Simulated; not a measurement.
All-electron atom: Es20+ in [Xe] 4f14 5d10 6s1 (the NIST ground configuration). All-electron calculation, Dirac Kohn-Sham, LDA (Slater exchange, Perdew-Zunger correlation), spin-unpolarised, spherical densities, point nucleus. Program: a radial shooting solver on a logarithmic mesh with Libxc functionals.

Normalised radial functions P(r) = r R(r) (large component), r in bohr:

r,5p3/2,5f7/2
0.0008839,0.0035,0.0000
0.00134,0.0074,0.0000
0.002031,0.0154,0.0000
0.003079,0.0317,0.0000
0.004668,0.0635,0.0000
0.007075,0.1217,0.0001
0.01073,0.2175,0.0003
0.01626,0.3477,0.0015
0.02465,0.4574,0.0065
0.03736,0.4002,0.0251
0.05664,0.0090,0.0854
0.08585,-0.5431,0.2406
0.1301,-0.4575,0.5172
0.1973,0.5561,0.7351
0.2991,0.7289,0.4400
0.4533,-0.8231,-0.5020
0.6872,-1.4665,-1.2462
1.042,-0.5591,-0.9406
1.579,-0.0494,-0.2436
2.394,-0.0006,-0.0140

5p3/2: eigenvalue -667.63 eV, 3 radial nodes at r = 0.0570, 0.160, 0.373 bohr, <r> = 0.652 bohr, 90 % of the charge inside 0.918 bohr. 5f7/2 (empty): eigenvalue -393.03 eV, 1 radial node at r = 0.371 bohr, <r> = 0.806 bohr, 90 % of the charge inside 1.17 bohr.

Timing: the run behind this took 0.15 s of wall time on one thread (processor not recorded).
